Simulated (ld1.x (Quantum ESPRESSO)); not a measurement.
# californium: RRKJ pseudisation with LDA (PZ), scalar-relativistic reference atom.

Input for ld1.x (Quantum ESPRESSO) 7.5:

```
&input
   title='Cf', zed=98., rel=1, dft='PZ', iswitch=3,
   config='[Rn] 5f10 6d0 7s2 7p0',
   nld=4, rlderiv=2.60, eminld=-6.0, emaxld=5.0, deld=0.02
 /
 &inputp
   pseudotype=2, tm=.false., lloc=1,
   nlcc=.true., rcore=1.45,
   file_pseudopw='Cf.UPF', file_wfcaegen='ae.wfc', file_wfcncgen='nc.wfc', file_beta='beta', file_chi='chi'
 /
4
6S  1  0   2.00   0.00  1.70  1.70  0.0
6D  3  2   0.00   0.00  2.40  2.40  0.0
5F  4  3  10.00   0.00  1.60  1.60  0.0
6P  2  1   6.00   0.00  1.55  1.55  0.0
 &test
   configts(1)='5f10 6s2 6p6 6d0 7s2 7p0'
 /
```

Command:

```bash
ld1.x < Cf.in > Cf.out
```

Resulting log (shortened: banner, matrices, multipoles, cross overlaps and the repeated all-electron block are left out):

```
[... start of the log left out ...]
     s(3D/3D) =  1.000000  <r> =   0.1279  <r2> =    0.0191  r(max) =   0.1057
     s(5S/5S) =  1.000000  <r> =   0.5883  <r2> =    0.3869  r(max) =   0.5641
     s(5P/5P) =  1.000000  <r> =   0.6668  <r2> =    0.4991  r(max) =   0.6313
     s(4D/4D) =  1.000000  <r> =   0.3249  <r2> =    0.1213  r(max) =   0.3020
     s(6S/6S) =  1.000000  <r> =   1.3001  <r2> =    1.8911  r(max) =   1.1794
     s(5D/5D) =  1.000000  <r> =   0.7731  <r2> =    0.6790  r(max) =   0.7065
     s(4F/4F) =  1.000000  <r> =   0.3157  <r2> =    0.1159  r(max) =   0.2567
     s(6P/6P) =  1.000000  <r> =   1.6611  <r2> =    3.1231  r(max) =   1.4406
     s(5F/5F) =  1.000000  <r> =   1.2047  <r2> =    1.8451  r(max) =   0.8737
     s(6D/6D) =  1.000000  <r> =   3.8128  <r2> =   18.5142  r(max) =   2.4352
     s(7S/7S) =  1.000000  <r> =   3.8837  <r2> =   17.1715  r(max) =   3.2464
     s(7P/7P) =  1.000000  <r> =   6.1859  <r2> =   44.3056  r(max) =   5.0281

     ------------------------ End of All-electron run ------------------------

     --------------------- Generating NC pseudopotential ---------------------

      Generating local pot.: lloc=1, matching radius rcloc =   1.5500

      Computing core charge for nlcc:

       r > 1.46 : true rho core
       r < 1.46 : rho core = a sin(br)/r    a=   2.36  b=   1.94

      Integrated core pseudo-charge :   3.98

      Wfc   6S  rcut= 1.716  Estimated cut-off energy=       44.85 Ry
     l=   0 Node at 0.35082510
      This function has    1 nodes for 0 < r <    1.716

 %%%%%%%%%%%%%%%%%%%%%%%%%%%%%%%%%%%%%%%%%%%%%%%%%%%%%%%%%%%%%%%%%%%%%%%%%%%%%%
     Error in routine compute_phi (1):
     phi has nodes before r_c
 %%%%%%%%%%%%%%%%%%%%%%%%%%%%%%%%%%%%%%%%%%%%%%%%%%%%%%%%%%%%%%%%%%%%%%%%%%%%%%

     stopping ...
```

The run stopped because the RRKJ expansion in Bessel functions gave a pseudo-wave with a node inside its radius.

The run took about 0.15 s on one core of a shared server CPU.
